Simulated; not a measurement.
`C[N]=[Nb]([F])([F])[F]` and `C[N]=[Ta]([F])([F])[F]` differ in one element.

PBE0-D4/def2-TZVP geometries, multiplicity 1.

Elements past krypton have def2 core potentials.

| property | `C[N]=[Nb]([F])([F])[F]` |
| --- | --- |
| LUMO energy (PBE/def2-TZVPP) / eV | -2.20 |
| size of the dipole moment (ωB97M-V/def2-TZVPP) / D | 1.78 |
| HOMO–LUMO gap (ωB97M-V/def2-TZVPP) / eV | 11.05 |
| LUMO energy (PBE0/def2-TZVPP) / eV | -1.37 |
| LUMO energy (B3LYP/def2-TZVPP) / eV | -1.65 |
| HOMO energy (PBE/def2-TZVPP) / eV | -6.73 |

Q: Give the same properties after the change, and the shifts. (An estimate is asked.)

A: Computed: 
```csv
property,`C[N]=[Ta]([F])([F])[F]`,shift
LUMO energy (PBE/def2-TZVPP) / eV,-1.71,0.49
size of the dipole moment (ωB97M-V/def2-TZVPP) / D,1.05,-0.73
HOMO–LUMO gap (ωB97M-V/def2-TZVPP) / eV,10.85,-0.20
LUMO energy (PBE0/def2-TZVPP) / eV,-0.83,0.54
LUMO energy (B3LYP/def2-TZVPP) / eV,-1.12,0.53
HOMO energy (PBE/def2-TZVPP) / eV,-6.48,0.25
```

With PBE0 the HOMO rises by 0.30 eV and the LUMO rises by 0.54 eV, so the gap widens by about 0.24 eV. PBE moves the HOMO by 0.25 eV and ωB97M-V by 0.30 eV. Dipoles are sizes alone; their direction can turn.

B3LYP here is the variant with VWN-RPA as its local correlation; programs differ in this.

Positive LUMOs are unbound, so they and the gaps depend on the basis.

Wall-clock times of runs on species here (9 atoms): PBE0-D4/def2-TZVPP single point (2 runs), 3.7 to 7 s each; B97M-V/def2-TZVPP single point (2 runs), 12 to 17 s each; PBE0-D4/def2-TZVP relaxation (2 runs), 25 to 59 s each; PBE0-D4/def2-TZVP vibrational analysis (2 runs), 2.7 to 5.6 min each. They ran on 4 threads of Intel Xeon at 2.5 GHz (where recorded). Some hosts were shared, and the program was a development build.
